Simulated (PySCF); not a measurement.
Intended: CH3Mg (SMILES [CH3][Mg]), doublet, at a GFN2-xTB geometry (such geometries of metal compounds can be far from the true shape) (the spin is typed, not shown lowest), UHF/cc-pVDZ (PySCF).

PySCF was given this input:
```python
from pyscf import gto, scf

mol = gto.Mole()
mol.atom = '''
    Mg   -0.700419   -0.423454   -0.556852
    C     0.841486    0.508739    0.669003
    H     1.390797   -0.243239    1.246445
    H     0.402423    1.222356    1.375140
    H     1.562897    1.049899    0.046616
'''
mol.basis = 'cc-pvdz'
mol.charge = 0
mol.spin = 1
mol.verbose = 4
mol.build()

mf = scf.RHF(mol)
mf.kernel()
mf.analyze()
```

The log (banner, timings and long lists left out):

```
PySCF version 2.14.0

[INPUT] verbose = 4
[INPUT] num. atoms = 5
[INPUT] num. electrons = 21
[INPUT] charge = 0
[INPUT] spin (= nelec alpha-beta = 2S) = 1
[INPUT] symmetry False subgroup None
[INPUT] Mole.unit = angstrom
[INPUT] Symbol           X                Y                Z      unit          X                Y                Z       unit  Magmom
[...]
nuclear repulsion = 33.9562266437011
number of shells = 19
number of NR pGTOs = 88
number of NR cGTOs = 47
basis = cc-pvdz
ecp = {}

******** <class 'pyscf.scf.rohf.ROHF'> ********
method = ROHF
initial guess = minao
damping factor = 0
level_shift factor = 0
DIIS = <class 'pyscf.scf.diis.CDIIS'>
diis_start_cycle = 1
diis_space = 8
diis_damp = 0
SCF conv_tol = 1e-09
SCF conv_tol_grad = None
SCF max_cycles = 50
direct_scf = True
direct_scf_tol = 1e-13
num. doubly occ = 10  num. singly occ = 1
Set gradient conv threshold to 3.16228e-05
init E= -239.142442341454
[...]
cycle= 1 E= -239.161801263376  delta_E= -0.0194  |g|= 0.146  |ddm|= 1.23
[...]
cycle= 2 E= -239.178682013248  delta_E= -0.0169  |g|= 0.0479  |ddm|= 0.34
[...]
cycle= 3 E= -239.18506567666  delta_E= -0.00638  |g|= 0.0441  |ddm|= 0.14
[...]
cycle= 4 E= -239.187536951999  delta_E= -0.00247  |g|= 0.0217  |ddm|= 0.0719
[...]
cycle= 5 E= -239.189575055341  delta_E= -0.00204  |g|= 0.0045  |ddm|= 0.143
[...]
cycle= 6 E= -239.189593491728  delta_E= -1.84e-05  |g|= 0.00196  |ddm|= 0.0207
[...]
cycle= 7 E= -239.189602071057  delta_E= -8.58e-06  |g|= 0.000495  |ddm|= 0.0103
[...]
cycle= 8 E= -239.189602732708  delta_E= -6.62e-07  |g|= 0.000115  |ddm|= 0.00258
[...]
cycle= 9 E= -239.189602755295  delta_E= -2.26e-08  |g|= 2.37e-05  |ddm|= 0.000358
[...]
cycle= 10 E= -239.189602756881  delta_E= -1.59e-09  |g|= 3.61e-06  |ddm|= 0.000129
[...]
cycle= 11 E= -239.189602756909  delta_E= -2.75e-11  |g|= 1.25e-06  |ddm|= 2.18e-05
[...]
Extra cycle  E= -239.189602756913  delta_E= -3.75e-12  |g|= 4.71e-07  |ddm|= 4.11e-06
converged SCF energy = -239.189602756913
**** SCF Summaries ****
Total Energy =                        -239.189602756912507
Nuclear Repulsion Energy =              33.956226643701143
One-electron Energy =                 -399.879919841473509
Two-electron Energy =                  126.734090440859859
Two-electron Coulomb Energy =          149.025826631832558
DFT Exchange-Correlation Energy =      -22.291736190972699
HOMO-LUMO gap [eV] =                     4.280269118110538
**** MO energy ****
                Roothaan           | alpha              | beta
[...]
 ** Mulliken pop on meta-lowdin orthogonal AOs  **
 ** Mulliken pop  **
 ** Mulliken atomic charges  **
charge of    0Mg =      0.69232
charge of    1C =     -0.89831
charge of    2H =      0.06866
charge of    3H =      0.06866
charge of    4H =      0.06866
Dipole moment(X, Y, Z, Debye): -0.85484, -0.51681, -0.67962
```

Diagnose this run.

A restricted method was typed for an open shell. The run ends without an error, but with the result of another method (restricted open-shell, valid in itself but not the one intended): -239.18960 Eh against -239.19111 Eh for the intended UHF (0.94 kcal/mol). Signs: the log says method = ROHF, and <S^2> is 0.75 (a pure doublet) in place of UHF's slightly spin-contaminated 0.77. Mend: use the unrestricted one.
```diff
-mf = scf.RHF(mol)
+mf = scf.UHF(mol)
 mf.kernel()
```
